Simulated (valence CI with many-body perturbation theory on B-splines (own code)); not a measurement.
# E1 transitions of Es⁹²⁺

Computed by valence CI with perturbative core correlation (CI+MBPT): five valence electrons over a frozen Dirac-Fock core [He], radial functions for each j: 9 s, 9 p, 8 d, 6 f, 3 g, 1 h, with the one-electron correlation potential Σ1, the two-electron term Σ2, the three-electron term Σ3, Breit, model QED; selected CI, second order for the rest (own B-spline code, finite nucleus).

No measured spectrum was set against this ion. As an estimate, large intervals hold to a few tenths of a per cent, small ones and those within an open d or f shell to about a per cent. Among the levels kept, up to 1500 cm⁻¹ of a level comes from second order outside the variational space, and about a tenth of that is noise between levels of different J, which matters for small intervals.

Lines 1 to 50 of 280 in falling wavelength, among levels below 194610 × 10³ cm⁻¹, chosen from the strongest by gf and those to the six lowest levels. Wavelengths and rates use the calculated energies. Electric multipoles are in the length gauge, E1 and E2 with the static RPA response of the core. Weak lines are less certain than strong ones. Lines between different terms over intervals too small for the method are left out, as are lines whose strength nearly cancels. Where a level lies close to another of its J and parity, the split of strength between their lines is uncertain. The highest levels of a list are the least certain.

Levels are named by their leading jj configuration (3d3/2^4 stands for four electrons in 3d with j = 3/2), which in mixed levels can hold well under half, so a name can repeat and another be missing. Letters in brackets count levels of one name in rising energy.

```csv
λ vac (nm),Upper,Lower,A (s⁻¹),S (a.u.) with core polarisation,S without
13.60,(2s^2 2p1/2^2 4f7/2) J=7/2,(2s^2 2p1/2^2 4d5/2) J=5/2,4.10e+09,4.07e-02,4.07e-02
6.722,(2s^2 2p1/2^2 4f5/2) J=5/2,(2s^2 2p1/2^2 4d3/2) J=3/2,7.42e+10,6.68e-02,6.68e-02
6.038,(2s^2 2p1/2 2p3/2 3d5/2) J=5/2 [b],(2s^2 2p1/2^2 4p3/2) J=3/2,5.95e+10,3.88e-02,3.88e-02
5.602,(2s^2 2p1/2^2 4d5/2) J=5/2,(2s^2 2p1/2^2 4p3/2) J=3/2,1.44e+11,7.48e-02,7.48e-02
2.533,(2s 2p1/2^2 2p3/2 3d5/2) J=9/2,(2s^2 2p1/2 2p3/2 3d5/2) J=7/2 [a],3.38e+11,2.72e-02,2.72e-02
2.530,(2s^2 2p1/2 2p3/2 3d5/2) J=3/2 [b],(2s^2 2p1/2 2p3/2 3p3/2) J=1/2 [b],2.54e+11,8.12e-03,8.12e-03
2.498,(2s 2p1/2^2 2p3/2 3d5/2) J=7/2,(2s^2 2p1/2 2p3/2 3d5/2) J=5/2 [b],1.75e+11,1.08e-02,1.08e-02
2.435,(2s 2p1/2^2 2p3/2 3d5/2) J=5/2,(2s^2 2p1/2 2p3/2 3d5/2) J=3/2 [a],1.54e+11,6.58e-03,6.58e-03
2.423,(2s 2p1/2^2 2p3/2 3d5/2) J=3/2,(2s 2p1/2^2 2p3/2 3p3/2) J=1/2 [a],2.22e+11,6.22e-03,6.22e-03
2.421,(2s^2 2p1/2 2p3/2 3d5/2) J=7/2 [b],(2s^2 2p1/2 2p3/2 3p3/2) J=5/2 [b],4.96e+11,2.78e-02,2.78e-02
2.420,(2s^2 2p1/2 2p3/2 3d5/2) J=5/2 [b],(2s^2 2p1/2 2p3/2 3p3/2) J=3/2 [b],2.56e+11,1.07e-02,1.07e-02
2.415,(2s 2p1/2^2 2p3/2 3d5/2) J=7/2,(2s 2p1/2^2 2p3/2 3p3/2) J=5/2 [a],2.33e+11,1.30e-02,1.30e-02
2.404,(2s^2 2p1/2^2 3d5/2) J=5/2,(2s^2 2p1/2^2 3p3/2) J=3/2,6.39e+11,2.63e-02,2.63e-02
2.380,(2s 2p1/2^2 2p3/2 3d5/2) J=9/2,(2s 2p1/2^2 2p3/2 3p3/2) J=7/2,2.91e+11,1.93e-02,1.93e-02
2.379,(2s^2 2p1/2 2p3/2 3d5/2) J=9/2,(2s^2 2p1/2 2p3/2 3p3/2) J=7/2,6.54e+11,4.35e-02,4.35e-02
2.347,(2s^2 2p1/2 2p3/2 3d5/2) J=7/2 [a],(2s^2 2p1/2 2p3/2 3p3/2) J=5/2 [a],6.57e+11,3.35e-02,3.35e-02
2.331,(2s 2p1/2^2 2p3/2 3d5/2) J=5/2,(2s 2p1/2^2 2p3/2 3p3/2) J=3/2 [a],2.56e+11,9.59e-03,9.59e-03
2.323,(2s^2 2p1/2 2p3/2 3d5/2) J=5/2 [a],(2s^2 2p1/2 2p3/2 3p3/2) J=3/2 [a],3.85e+11,1.43e-02,1.43e-02
2.299,(2s^2 2p1/2 2p3/2 3d5/2) J=3/2 [a],(2s^2 2p1/2 2p3/2 3p3/2) J=1/2 [a],4.50e+11,1.08e-02,1.08e-02
2.273,(2s 2p1/2^2 2p3/2^2) J=5/2,(2s^2 2p1/2 2p3/2^2) J=5/2,4.33e+10,1.51e-03,1.51e-03
2.249,(2s 2p1/2^2 2p3/2 3d5/2) J=3/2,(2s 2p1/2^2 2p3/2 3p3/2) J=3/2 [a],3.96e+11,8.90e-03,8.90e-03
2.224,(2s^2 2p1/2 2p3/2 3d5/2) J=7/2 [b],(2s^2 2p1/2 2p3/2 3p3/2) J=7/2,1.72e+11,7.48e-03,7.49e-03
2.208,(2s 2p1/2^2 2p3/2 3d5/2) J=7/2,(2s 2p1/2^2 2p3/2 3p3/2) J=7/2,1.45e+11,6.15e-03,6.15e-03
2.198,(2s 2p1/2^2 2p3/2^2) J=5/2,(2s^2 2p1/2 2p3/2^2) J=3/2,5.70e+10,1.79e-03,1.80e-03
2.150,(2s^2 2p1/2 2p3/2 3d5/2) J=3/2 [b],(2s^2 2p1/2 2p3/2 3p3/2) J=3/2 [a],3.82e+11,7.48e-03,7.48e-03
1.999,(2s 2p1/2^2 2p3/2^2) J=1/2,(2s^2 2p1/2 2p3/2^2) J=1/2,1.39e+11,1.10e-03,1.10e-03
1.742,(2s 2p1/2^2 2p3/2^2) J=3/2,(2s^2 2p1/2 2p3/2^2) J=5/2,1.67e+11,1.74e-03,1.74e-03
1.698,(2s 2p1/2^2 2p3/2^2) J=3/2,(2s^2 2p1/2 2p3/2^2) J=3/2,4.67e+10,4.51e-04,4.52e-04
1.648,(2s^2 2p1/2^2 4d3/2) J=3/2,(2s^2 2p1/2^2 4p1/2) J=1/2,6.66e+12,5.89e-02,5.89e-02
1.608,(2s^2 2p1/2^2 4p3/2) J=3/2,(2s^2 2p1/2^2 4s) J=1/2,8.20e+12,6.73e-02,6.73e-02
0.6978,(2s^2 2p1/2 2p3/2 3d3/2) J=5/2 [b],(2s^2 2p1/2 2p3/2 3p1/2) J=3/2 [b],1.26e+13,1.27e-02,1.27e-02
0.6953,(2s^2 2p1/2 2p3/2 3d3/2) J=3/2 [b],(2s^2 2p1/2 2p3/2 3p1/2) J=3/2 [b],1.25e+13,8.30e-03,8.30e-03
0.6891,(2s^2 2p1/2 2p3/2 3d3/2) J=1/2 [b],(2s^2 2p1/2 2p3/2 3p1/2) J=3/2 [b],1.49e+13,4.81e-03,4.81e-03
0.6815,(2s 2p1/2^2 2p3/2 3d3/2) J=5/2 [a],(2s 2p1/2^2 2p3/2 3p1/2) J=3/2 [a],1.02e+13,9.58e-03,9.58e-03
0.6802,(2s 2p1/2^2 2p3/2 3d3/2) J=5/2 [a],(2s 2p1/2^2 2p3/2 3p1/2) J=5/2,1.17e+13,1.09e-02,1.09e-02
0.6795,(2s^2 2p1/2 2p3/2 3d3/2) J=5/2 [a],(2s^2 2p1/2 2p3/2 3p1/2) J=5/2,5.06e+12,4.70e-03,4.70e-03
0.6794,(2s 2p1/2^2 2p3/2 3d3/2) J=3/2 [b],(2s 2p1/2^2 2p3/2 3p1/2) J=3/2 [b],9.56e+12,5.92e-03,5.92e-03
0.6793,(2s 2p1/2^2 2p3/2 3p3/2) J=3/2 [a],(2s 2p1/2^2 2p3/2 3s) J=3/2 [a],2.04e+13,1.26e-02,1.26e-02
0.6791,(2s 2p1/2^2 2p3/2 3d3/2) J=3/2 [b],(2s 2p1/2^2 2p3/2 3p1/2) J=1/2,1.22e+13,7.51e-03,7.52e-03
0.6785,(2s^2 2p1/2^2 3d3/2) J=3/2,(2s^2 2p1/2^2 3p1/2) J=1/2,2.21e+13,1.36e-02,1.36e-02
0.6777,(2s 2p1/2^2 2p3/2 3d3/2) J=3/2 [a],(2s 2p1/2^2 2p3/2 3p1/2) J=3/2 [a],1.77e+13,1.09e-02,1.09e-02
0.6776,(2s 2p1/2^2 2p3/2 3d3/2) J=7/2,(2s 2p1/2^2 2p3/2 3p1/2) J=5/2,1.32e+13,1.62e-02,1.62e-02
0.6769,(2s 2p1/2^2 2p3/2 3d3/2) J=5/2 [b],(2s 2p1/2^2 2p3/2 3p1/2) J=3/2 [b],2.21e+13,2.03e-02,2.03e-02
0.6765,(2s 2p1/2^2 2p3/2 3d3/2) J=3/2 [a],(2s 2p1/2^2 2p3/2 3p1/2) J=5/2,4.63e+12,2.83e-03,2.83e-03
0.6761,(2s^2 2p1/2 2p3/2 3d3/2) J=5/2 [a],(2s^2 2p1/2 2p3/2 3p1/2) J=3/2 [a],1.70e+13,1.55e-02,1.55e-02
0.6761,(2s^2 2p1/2 2p3/2 3p3/2) J=1/2 [a],(2s^2 2p1/2 2p3/2 3s) J=3/2 [b],7.44e+12,2.27e-03,2.27e-03
0.6754,(2s^2 2p1/2 2p3/2 3d3/2) J=3/2 [a],(2s^2 2p1/2 2p3/2 3p1/2) J=3/2 [a],8.28e+12,5.04e-03,5.04e-03
0.6749,(2s^2 2p1/2^2 4f7/2) J=7/2,(2s 2p1/2^2 2p3/2 3p1/2) J=5/2,8.92e+12,1.08e-02,1.08e-02
0.6745,(2s^2 2p1/2 2p3/2 3p3/2) J=3/2 [a],(2s^2 2p1/2 2p3/2 3s) J=3/2 [b],1.76e+13,1.06e-02,1.06e-02
0.6738,(2s^2 2p1/2 2p3/2 3d3/2) J=7/2,(2s^2 2p1/2 2p3/2 3p1/2) J=5/2,2.24e+13,2.70e-02,2.70e-02
```

Cost: the run behind this took 3 min of wall time on one thread of Arm Neoverse V1. The host was shared, so the time is rough.
